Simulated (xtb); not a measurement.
xtb input (GFN2-xTB):

```bash
xtb mol.xyz --gfn 2 --sp --chrg 0 --uhf 1
```
mol.xyz:
```
2

Zn    -0.00000000    -0.00000000    -1.26024438
Br     0.00000000     0.00000000     1.08020947
```

End of the output:

```
         :::::::::::::::::::::::::::::::::::::::::::::::::::::
         ::                     SUMMARY                     ::
         :::::::::::::::::::::::::::::::::::::::::::::::::::::
         :: total energy              -4.649534694557 Eh    ::
         :: gradient norm              0.014420086590 Eh/a0 ::
         :: HOMO-LUMO gap              6.760116337018 eV    ::
         ::.................................................::
         :: SCC energy                -4.651359903149 Eh    ::
         :: -> isotropic ES            0.030069512070 Eh    ::
         :: -> anisotropic ES          0.002293037902 Eh    ::
         :: -> anisotropic XC         -0.005133681660 Eh    ::
         :: -> dispersion             -0.001060341064 Eh    ::
         :: repulsion energy           0.001825208592 Eh    ::
         :: add. restraining           0.000000000000 Eh    ::
         :: total charge               0.000000000000 e     ::
         :::::::::::::::::::::::::::::::::::::::::::::::::::::

           -------------------------------------------------
          |                Property Printout                |
           -------------------------------------------------

    * Orbital Energies and Occupations

         #    Occupation            Energy/Eh            Energy/eV
      -------------------------------------------------------------
         1        2.0000           -0.8325544             -22.6550
         2        2.0000           -0.4721772             -12.8486
         3        2.0000           -0.4185692             -11.3898
         4        2.0000           -0.4185692             -11.3898
         5        1.0000           -0.3622926              -9.8585 (HOMO)
         6                         -0.1138629              -3.0984 (LUMO)
         7                         -0.1138629              -3.0984
         8                          0.0469353               1.2772
         9                          0.0469353               1.2772
        10                          0.0490010               1.3334
        11                          0.0500114               1.3609
        12                          0.0500114               1.3609
        13                          0.5849526              15.9174
      -------------------------------------------------------------
                  HL-Gap            0.2484297 Eh            6.7601 eV
             Fermi-level           -0.3140958 Eh           -8.5470 eV
Note: The following floating-point exceptions are signalling: IEEE_DENORMAL
normal termination of xtb

     #   Z          covCN         q      C6AA      α(0)
     1  30 Zn       0.791     0.241   300.511    41.148
     2  35 Br       0.791    -0.241   191.368    22.303

 Mol. C6AA /au·bohr⁶  :        943.990312
 Mol. C8AA /au·bohr⁸  :      67277.300756
 Mol. α(0) /au        :         63.450975

Wiberg/Mayer (AO) data.
largest (>0.10) Wiberg bond orders for each atom

 ---------------------------------------------------------------------------
     #   Z sym  total        # sym  WBO       # sym  WBO       # sym  WBO
 ---------------------------------------------------------------------------
     1  30 Zn   1.058 --     2 Br   1.058
     2  35 Br   1.058 --     1 Zn   1.058
 ---------------------------------------------------------------------------

Topologies differ in total number of bonds
Writing topology from bond orders to xtbtopo.mol

molecular dipole:
                 x           y           z       tot (Debye)
 q only:        0.000       0.000      -1.067
   full:       -0.000       0.000      -1.643       4.175
molecular quadrupole (traceless):
                xx          xy          yy          xz          yz          zz
 q only:       -0.181       0.000      -0.181       0.000       0.000       0.363
  q+dip:        1.877       0.000       1.877      -0.000       0.000      -3.755
   full:        2.414       0.000       2.414      -0.000       0.000      -4.828

           -------------------------------------------------
          | TOTAL ENERGY               -4.649534694557 Eh   |
          | GRADIENT NORM               0.014420086590 Eh/α |
          | HOMO-LUMO GAP               6.760116337018 eV   |
           -------------------------------------------------

------------------------------------------------------------------------
------------------------------------------------------------------------
 total:
 SCF:
```
